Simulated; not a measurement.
Cl$_{2}$F$_{4}$Ga$_{2}$, singlet, at a GFN2-xTB geometry (such geometries of metal compounds can be far from the true shape); B3LYP/STO-3G run with an electronic-structure code.

The program was given this input:
Input:
```yaml
crystal:
  periodic: [false, false, false]
  atoms:
    - {symbol: Ga, position_ang: [1.48853593, -0.00140692, -0.00941002]}
    - {symbol: Ga, position_ang: [-1.48853593, 0.00140692, 0.00941002]}
    - {symbol: Cl, position_ang: [0.00163966, 1.67292292, 0.00924832]}
    - {symbol: F, position_ang: [2.46114585, -0.02111287, 1.43230365]}
    - {symbol: F, position_ang: [2.44287632, 0.01647775, -1.46330522]}
    - {symbol: Cl, position_ang: [-0.00163966, -1.67292292, -0.00924832]}
    - {symbol: F, position_ang: [-2.44285519, 0.00508666, 1.46342443]}
    - {symbol: F, position_ang: [-2.46116699, -0.00045154, -1.43242286]}
basis:
  gaussian:
    orbitals: STO-3G
hamiltonian:
  xc: b3lyp
```

Question: What does the program print? Leave out banner, timings and long lists.

Answer: 
```
Functional definition: B3LYP
869 factors; integrals over basis functions are off by at most 1.2e-4 eV
mean field evaluation 1: about -137840.5389 eV, gradient 4.1e2 eV
mean field evaluation 2: about -138529.2103 eV, gradient 1.5e2 eV
mean field evaluation 4: about -138894.0126 eV, gradient 1.4e2 eV
mean field evaluation 8: about -138922.8994 eV, gradient 1.3e2 eV
mean field evaluation 16: about -139008.1434 eV, gradient 8.6e-2 eV
mean field evaluation 32: about -139000.8933 eV, gradient 2.7e0 eV
mean field -139008.08717602 eV, -5108.4529806532 hartree, gradient 1.6e-5 eV, S^2 0.000000; 2 other end points of the search recorded, 0 dependent functions left out
reference -139008.08737282 eV, -5108.4529878853 hartree; 66, 66 occupied and 8, 8 virtual orbitals, 869 factors
Total energy: -139008.08737282 eV, -5108.4529878853 hartree
```
